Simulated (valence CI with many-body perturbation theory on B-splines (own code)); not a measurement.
# Which ion has this spectrum?

A relativistic CI+MBPT calculation for an atom or ion with 33 electrons gives these levels (cm⁻¹):

```tsv
J	Parity	E	g
3/2	odd	0	1.35
3/2	odd	1366904	1.46
5/2	odd	1418422	1.19
1/2	odd	1484086	0.66
3/2	even	1504801	0.78
5/2	even	1867673	1.21
5/2	even	2357395	1.46
1/2	even	2498912	2.07
3/2	even	2514919	1.18
3/2	odd	2860428	1.31
5/2	even	2863175	0.96
3/2	even	2869412	0.90
1/2	even	2870579	0.19
7/2	even	2916157	1.03
```

The energies are calculated, and their last digits are not significant.

Question: Which is it?
A. Bi50+
B. Hg47+
C. Tl48+
D. Po51+

Answer: A. Bi50+, ground level (4s^2 4p1/2^2 4p3/2) J=3/2.

Time and hardware: the calculation behind this took 3.7 min of wall time on one thread of Intel Xeon 6975P-C (Granite Rapids). The host was shared, so the time is rough.
